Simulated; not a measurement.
Reactions of CH2FI (`FCI`).

Isolated molecules relaxed with PBE0-D4/def2-TZVP; ΔE leaves out vibrations. CCSD(T)/CBS adds triple-zeta CCSD(T) − MP2 to the extrapolated MP2 energy (def2 sets, frozen cores). This one scheme is used for every species, atoms too. Functionals use def2-TZVPP. B3LYP here is the variant with VWN-RPA as its local correlation; programs differ in this. Open shells (•) are unrestricted, without spin–orbit coupling. Spin–orbit coupling would lower the free atoms: a little for C, Cl, F; strongly for I. def2 core potentials past Kr. Bonds to I are less sure, by a few kJ/mol each and by 10 to 20 or more in all where they break to atoms, as the def2 sets lack core-valence functions. Each species was taken in one conformer, which may not be the lowest. Close contacts that the SMILES don't draw, and that count in the energies: Al···F 1.96 Å in `FC[S][AlH][F]`.

```
                                     reaction  CCSD(T)/CBS(def2) (kcal/mol)
                       `FCI` → `[CH2]F`• + I•                          65.2
                 `FCI` + F• → `F[CH]I`• + H–F                         -35.3
                `FCI` + Cl• → `F[CH]I`• + HCl                             ?
             `FCI` → `FI` + `[CH2]` (triplet)                         117.4
`FCI` + `[F][AlH][SH]` → `FC[S][AlH][F]` + HI                          -4.1
                       `FCI` → `[CH2]I`• + F•                             ?
                  `FCI` → C• + F• + 2 H• + I•                         378.8
                       `FCI` → `F[CH]I`• + H•                         107.2
              `FCI` + `O=CO` → `O=COCI` + H–F                             ?
         `FCI` + `[SiH3]`• → `F[CH]I`• + SiH₄                           9.9
```

(1) Fill in the missing values. (Best estimate.)

Largest T1 diagnostic: 0.016, for `O=CO`.

## Answers

(1) The calculation gave: `FCI` + Cl• → `F[CH]I`• + HCl: -0.5 kcal/mol; `FCI` → `[CH2]I`• + F•: +112.1 kcal/mol; `FCI` + `O=CO` → `O=COCI` + H–F: -3.8 kcal/mol.

Wall times of runs on species here (2 to 8 atoms): PBE0-D4/def2-TZVPP single point (15 runs), 0.15 to 4.7 s each on 2 to 4 threads; CCSD(T)/def2-TZVPP single point (15 runs), 0.25 s to 2.5 min each on 2 to 4 threads, plus one NVIDIA H100 GPU for one of the runs; PBE0-D4/def2-TZVP relaxation (15 runs), 0.65 to 45 s each on 2 to 4 threads; PBE0-D4/def2-TZVP vibrational analysis (15 runs), 1.2 s to 3 min each on 2 to 4 threads. They ran on various AMD EPYC and Arm Neoverse processors (where recorded). Some hosts and some GPUs were shared, so the times are rough. The program was a development build.
